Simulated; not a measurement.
`COB(C)N` + `O[SiH3]` → `COB(C)O[SiH3]` + NH₃  (ligand exchange at a B–N bond)

Program: an electronic-structure code. Geometries: PBE0-D4/def2-TZVP. ΔE: electronic, gas phase. CBS: MP2 limit from def2 TZ/QZ plus the TZ coupled-cluster correction, frozen cores. This one scheme is used for every species. DFT in def2-TZVPP. B3LYP here is the variant with VWN-RPA as its local correlation; programs differ in this. One conformer a species, not always the lowest.

| level | ΔE (kJ/mol) | difference from CCSD(T)/CBS |
| --- | --- | --- |
| PBE-D4 | -26.8 | 5.2 |
| r2SCAN-D4 | -30.3 | 1.7 |
| PBE0-D4 | -28.0 | 4.0 |
| B3LYP-D4 | -32.6 | -0.6 |
| ωB97X-V | -30.0 | 2.0 |
| ωB97M-V | -29.6 | 2.4 |
| B2PLYP | -29.6 | 2.4 |
| PBE0 | -24.8 | 7.2 |
| SCS-MP2/def2-TZVPP | -31.3 | 0.7 |
| CCSD(T)/def2-TZVPP | -32.7 | -0.7 |
| HF/def2-QZVPP | -35.2 | -3.2 |
| MP2/def2-QZVPP | -30.2 | 1.8 |
| SCS-MP2/def2-QZVPP | -31.1 | 0.9 |
| HF/CBS(def2) | -35.2 | -3.2 |
| MP2/CBS(def2) | -29.7 | 2.3 |
| CCSD/CBS(def2) | -31.6 | 0.4 |
| CCSD(T)/CBS | -32.0 | 0 |

Largest T1 diagnostic among the species: 0.012.

The D4 term adds −5.1 kJ/mol with B3LYP and −3.2 kJ/mol with PBE0; it sums over pairs of atoms, weighted by their polarisabilities, and B3LYP, whose exchange is more repulsive, gets the larger term.

CCSD(T)/CBS has its own doubt, a few kJ/mol and more with outer-core shells, so smaller differences from it don't rank the levels.

Wall times of runs on species here (4 to 15 atoms): B97M-V/def2-TZVPP single point (2 runs), 1.2 to 3.5 s each on 2 threads; PBE0-D4/def2-TZVP relaxation (4 runs), 2.4 s to 2 min each on 2 threads, plus one NVIDIA H100 GPU for 2 of the runs. The processor was AMD EPYC 7R13 (where recorded). Some hosts and some GPUs were shared, and the program was a development build.
